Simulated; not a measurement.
Values are calculated unless marked as measured or tabulated.
Rb4+, 33 electrons, occupied as [Ar] 3d10 4s2 4p3 (the NIST ground configuration). Code: a radial shooting solver on a logarithmic mesh with Libxc functionals. Model: scalar-relativistic Kohn-Sham, RPBE, spin-polarised, spherical densities, point nucleus; open shells are filled with parallel spins first (spin-orbit coupling, left out, can overturn this in heavy ions).

Radial electron density D(r) = 4 pi r^2 rho(r):

```
   r/bohr * D(r) (the largest magnitude, 55.4, reaches the edge; | marks zero)
 0.003055 |   *
   0.0035 |    *
 0.003977 |     *
 0.004557 |       *
 0.005221 |        *
 0.005981 |          *
 0.006853 |             *
 0.007851 |                *
 0.008923 |                   *
  0.01022 |                       *
  0.01171 |                          *
  0.01342 |                              *
  0.01537 |                                  *
  0.01747 |                                      *
  0.02002 |                                         *
  0.02293 |                                           *
  0.02628 |                                             *
   0.0301 |                                             *
  0.03421 |                                            *
   0.0392 |                                          *
  0.04491 |                                       *
  0.05145 |                                      *
  0.05895 |                                     *
    0.067 |                                      *
  0.07676 |                                         *
  0.08794 |                                             *
   0.1007 |                                                  *
   0.1154 |                                                      *
   0.1322 |                                                      *
   0.1503 |                                                   *
   0.1722 |                                             *
   0.1973 |                                      *
    0.226 |                                 *
    0.259 |                              *
   0.2943 |                               *
   0.3372 |                                   *
   0.3863 |                                      *
   0.4426 |                                      *
   0.5071 |                                  *
   0.5763 |                           *
   0.6603 |                    *
   0.7564 |             *
   0.8667 |        *
   0.9929 |      *
    1.128 |     *
    1.293 |    *
    1.481 |   *
    1.697 |  *
    1.944 | *
    2.228 |*
    2.532 *
      2.9 *
    3.323 *
    3.807 *
    4.362 *
    4.957 *
```

D(r) has 3 maxima, at r = 0.0282, 0.126, 0.412 bohr, and minima at 0.0580, 0.263 bohr, inside which lie 2.05, 11.04 electrons.

The calculation behind this took 0.26 s of wall time on one thread (processor not recorded).
